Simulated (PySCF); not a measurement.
# One change at a time: excitation energies

Computed, not measured: TDDFT CAM-B3LYP/def2-SVPD, vertical, gas phase, core orbitals frozen in the response (PySCF 2.14.0, density-fitted response routines). Geometries: GFN2-xTB; one conformer of each isolated species. Triplets are in the Tamm–Dancoff approximation. 'Strongest' means the level of largest summed f among the lowest 8 singlets; it needn't be the same kind of state in each.

Parent: `C=CC[Si@@H](O)N[SiH3]`, with lowest singlet excitation energy 6.44 eV, mean static polarisability 97.7 au, energy of the strongest computed level 6.68 eV, HOMO–LUMO gap 9.42 eV, lowest triplet energy 4.33 eV, oscillator strength of the strongest level 0.25. Its spectrum: 192 nm (f 0.001); 185 nm (f 0.246); 180 nm (f 0.089); 176 nm (f 0.025); 168 nm (f 0.024).

(1) How do these changes move the values? Si replaced by C (`C=CC[Si@@H](O)NC`); ring closed by a new Si-C bond (`O[Si@@]1(N[SiH3])C=CC1`); ring closed by a new N-C bond (`O[Si@@H]1CC=CN1[SiH3]`); O replaced by S (`C=CC[Si@H](S)N[SiH3]`).

Results:

(1) 

```csv
change,SMILES,Δ S1 (eV),Δ α (au),Δ strongest (eV),Δ gap (eV),Δ T1 (eV),Δ f (strongest)
Si replaced by C,C=CC[Si@@H](O)NC,-0.27,-11.9,+0.07,-0.06,+0.01,-0.05
ring closed by a new Si-C bond,O[Si@@]1(N[SiH3])C=CC1,-0.57,-6.4,-0.02,-0.17,-0.01,-0.16
ring closed by a new N-C bond,O[Si@@H]1CC=CN1[SiH3],-1.09,-5.2,+0.14,-1.33,-0.38,-0.18
O replaced by S,C=CC[Si@H](S)N[SiH3],-0.12,+17.7,+0.04,-0.16,0.00,-0.10
```

S1 falls most with ring closed by a new N-C bond (-1.09 eV); all changes lower it. S1 is simply the lowest singlet of each species and needn't be the same kind of state throughout. Over these 4 changes the shifts of S1 and of the HOMO–LUMO gap correlate with r = 0.90.

Cost: 5 timed runs behind this (TDDFT CAM-B3LYP/def2-SVPD; inputs of 16 to 18 atoms) took 62 to 99 s of wall time each (median 90 s), on one thread of AMD EPYC 7R43 or Arm Neoverse N1. The hosts were shared with other jobs, which can slow a run.
